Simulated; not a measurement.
Reaction (formal hydrolysis of the Si–N bond): `N[SiH](S)CCl` + H₂O → `O[SiH](S)CCl` + NH₃

Calculated with an electronic-structure code (gas phase, PBE0-D4/def2-TZVP geometries, no zero-point term in ΔE). CCSD(T)/CBS adds triple-zeta CCSD(T) − MP2 to the extrapolated MP2 energy (def2 sets, frozen cores). This one scheme is used for every species. DFT in def2-TZVPP. B3LYP here is the variant with VWN-RPA as its local correlation; programs differ in this. One conformer a species, not always the lowest.

`N[SiH](S)CCl`:

Z-matrix (Å, degrees):
```
Si
S 1 2.142
C 1 1.882 2 109.0
N 1 1.709 2 118.2 3 -120.9
H 1 1.483 2 103.2 3 118.1
H 2 1.345 1 93.7 3 54.6
Cl 3 1.791 1 109.2 2 -68.8
H 3 1.090 1 111.7 2 173.0
H 3 1.089 1 112.1 2 50.0
H 4 1.009 1 117.9 2 78.8
H 4 1.008 1 119.7 2 -60.9
```

H₂O:

Z-matrix (Å, degrees):
```
O
H 1 0.960
H 1 0.960 2 105.1
```

`O[SiH](S)CCl`:

Cartesian coordinates in Å:
```
O 0.367 0.566 -1.691
Si -0.472 0.132 -0.354
S -0.864 -1.959 -0.220
C 0.487 0.554 1.206
Cl 2.078 -0.263 1.148
H 1.221 0.145 -1.814
H -1.731 0.907 -0.422
H -1.740 -1.938 -1.240
H -0.020 0.229 2.114
H 0.675 1.627 1.272
```

NH₃:

Cartesian coordinates in Å:
```
N 0.070 -0.239 0.133
H -0.005 -0.373 -0.868
H -0.821 0.122 0.452
H 0.756 0.490 0.284
```

```
             level  ΔE (eV)
           PBE0-D4    -0.39
           ωB97X-V    -0.43
             B3LYP    -0.47
    MP2/def2-TZVPP    -0.41
CCSD(T)/def2-TZVPP    -0.43
     HF/def2-QZVPP    -0.51
SCS-MP2/def2-QZVPP    -0.42
     MP2/CBS(def2)    -0.39
```

Question: What does CCSD(T)/CBS give? (An estimate is asked.)

Answer: the program gave: -0.40 eV. The listed levels differ from it by 0.01, -0.03, -0.07, -0.01, -0.03, -0.11, -0.02, 0.01 eV.

Largest T1 diagnostic among the species: 0.011.

In def2-TZVPP, CCSD(T) changes the Hartree–Fock value by +0.08 eV (the triples alone add +0.01 eV) and MP2 changes it by +0.10 eV. The D4 term adds +0.04 eV with B3LYP and +0.02 eV with PBE0; it sums over pairs of atoms, weighted by their polarisabilities, and B3LYP, whose exchange is more repulsive, gets the larger term.

CCSD(T)/CBS has its own doubt, a few kJ/mol and more with outer-core shells, so smaller differences from it don't rank the levels.

Wall-clock times of runs on species here (3 to 11 atoms): PBE0-D4/def2-TZVPP single point (4 runs), 0.2 to 4.4 s each on 2 to 4 threads; wB97X-V/def2-TZVPP single point (4 runs), 0.5 to 9.5 s each on 2 to 4 threads; CCSD(T)/def2-QZVPP single point (2 runs), 1.4 to 10 s each on 2 threads; PBE0-D4/def2-TZVP relaxation (4 runs), 0.8 to 48 s each on 2 to 4 threads; MP2/def2-QZVPP single point (2 runs), 21 to 32 s each on 4 threads; CCSD(T)/def2-TZVPP single point (4 runs), 0.3 s to 3 min each on 2 to 4 threads. They ran on various AMD EPYC and Arm Neoverse processors (where recorded). Some hosts were shared with other jobs. The program was a development build.
